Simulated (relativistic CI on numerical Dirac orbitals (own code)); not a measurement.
## Sensitivity of the levels of Mc LXXXVIII to α and to the nuclear radius

These numbers are calculated, not measured: Dirac-Coulomb-Breit CI, separate exchange-only KLI orbitals for each configuration, derivatives by finite differences, unscaled Slater integrals, QED left out (own radial code, finite nucleus).

CI space (outside the closed core [Ne] 3s2): 3p6 3d10, 3p6 3d9 4s, 3p6 3d9 4p, 3p6 3d9 4d, 3p5 3d10 4s, 3p6 3d8 4s2, 3p6 3d9 4f, 3p6 3d8 4s 4p. Levels of other configurations are missing.

With x = (α/α₀)² − 1 an excitation energy changes as ω = ω₀ + qx; K = 2q/ω₀ is the relative enhancement. Terms are leading LS components, so labels can repeat. The field-shift factor is F = δν/δ⟨r²⟩ for the transition from the lowest level.

Lowest level 3p6 3d10 1S_0.

```
            Level  ω₀ (cm⁻¹)    q (cm⁻¹)  F (GHz/fm²)
  3p6 3d9 4s 3D_3   32976583  -2.036e+07       170000
  3p6 3d9 4s 1D_2   33012394  -2.034e+07       170000
 3p6 3d9 4p 3P°_2   34729473  -2.029e+07        46600
 3p6 3d9 4p 3F°_3   34741440   -2.03e+07        46500
  3p6 3d9 4s 3D_1   37305020  -1.583e+07       172000
  3p6 3d9 4s 3D_2   37321139  -1.583e+07       171000
 3p6 3d9 4p 3F°_2   39045665  -1.579e+07        48100
 3p6 3d9 4p 3D°_1   39112855  -1.574e+07        48000
3p5 3d10 4s 3P°_2   43053550  -1.495e+07       170000
3p5 3d10 4s 1P°_1   43104511  -1.481e+07       168000
 3p6 3d9 4p 3F°_4   44120550  -3.136e+06         5000
 3p6 3d9 4p 1D°_2   44175055  -3.344e+06         8030
 3p6 3d9 4p 3D°_3   44199078  -3.124e+06         5000
 3p6 3d9 4p 1P°_1   44203935  -3.424e+06         9220
  3p6 3d9 4d 3P_1   46444775  -2.846e+06         5290
  3p6 3d9 4d 3G_4   46481235  -2.865e+06         5290
  3p6 3d9 4d 3D_2   46519239   -2.85e+06         5300
  3p6 3d9 4d 3F_3   46546761  -2.851e+06         5290
  3p6 3d9 4d 1P_1   48085257  -1.063e+06         5760
  3p6 3d9 4d 3G_5   48100176  -1.068e+06         5760
  3p6 3d9 4d 3D_3   48169587  -1.055e+06         5770
  3p6 3d9 4d 1D_2   48191973  -1.048e+06         5770
  3p6 3d9 4d 3F_4   48194426  -1.056e+06         5770
```

At this charge energies of transitions that change n are usually good to better than 1 %, and those within a shell (Δn = 0) to a few per cent.

Which transition from the lowest level has the largest |K|?

3p6 3d9 4s 3D_3 at 32976583 cm⁻¹, K = -1.24.
